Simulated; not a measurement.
One change: `[SiH3]C[SiH2]Br` becomes `C#C[SiH2]C[SiH3]`.

PBE0-D4/def2-TZVP geometries, multiplicity 1. Each molecule was computed in one conformer, which needn't be the lowest.

Scalar relativity is left out up to krypton.

| property | `[SiH3]C[SiH2]Br` |
| --- | --- |
| size of the dipole moment (PBE/def2-TZVPP) / D | 1.35 |
| HOMO energy (PBE0/def2-TZVPP) / eV | -8.28 |
| size of the dipole moment (ωB97M-V/def2-TZVPP) / D | 1.44 |
| HOMO–LUMO gap (ωB97M-V/def2-TZVPP) / eV | 11.99 |
| size of the dipole moment (B3LYP/def2-TZVPP) / D | 1.42 |
| LUMO energy (PBE0/def2-TZVPP) / eV | -0.27 |

Question: Give the same properties after the change, and the shifts. (An estimate is asked.)

Answer: Computed: 
```json
{"property": "size of the dipole moment (PBE/def2-TZVPP) / D", "`C#C[SiH2]C[SiH3]`": "1.13", "shift": "-0.22"}
{"property": "HOMO energy (PBE0/def2-TZVPP) / eV", "`C#C[SiH2]C[SiH3]`": "-8.18", "shift": "0.10"}
{"property": "size of the dipole moment (ωB97M-V/def2-TZVPP) / D", "`C#C[SiH2]C[SiH3]`": "1.16", "shift": "-0.28"}
{"property": "HOMO–LUMO gap (ωB97M-V/def2-TZVPP) / eV", "`C#C[SiH2]C[SiH3]`": "11.96", "shift": "-0.03"}
{"property": "size of the dipole moment (B3LYP/def2-TZVPP) / D", "`C#C[SiH2]C[SiH3]`": "1.11", "shift": "-0.31"}
{"property": "LUMO energy (PBE0/def2-TZVPP) / eV", "`C#C[SiH2]C[SiH3]`": "-0.24", "shift": "0.03"}
```

Dipoles are sizes alone; their direction can turn.

B3LYP here is the variant with VWN-RPA as its local correlation; programs differ in this.

Spin–orbit coupling is left out; it splits and shifts lone-pair levels of the heavy atoms by tenths of an eV.

Positive LUMOs are unbound, so they and the gaps depend on the basis.

Wall-clock times of runs on species here (11 to 13 atoms): PBE0-D4/def2-TZVPP single point (2 runs), 3.7 to 4 s each; wB97M-V/def2-TZVPP single point (2 runs), 15 s each; PBE0-D4/def2-TZVP relaxation (2 runs), 21 to 24 s each. They ran on 4 threads of Arm Neoverse V1. The hosts were shared, so the times are rough. The program was a development build.
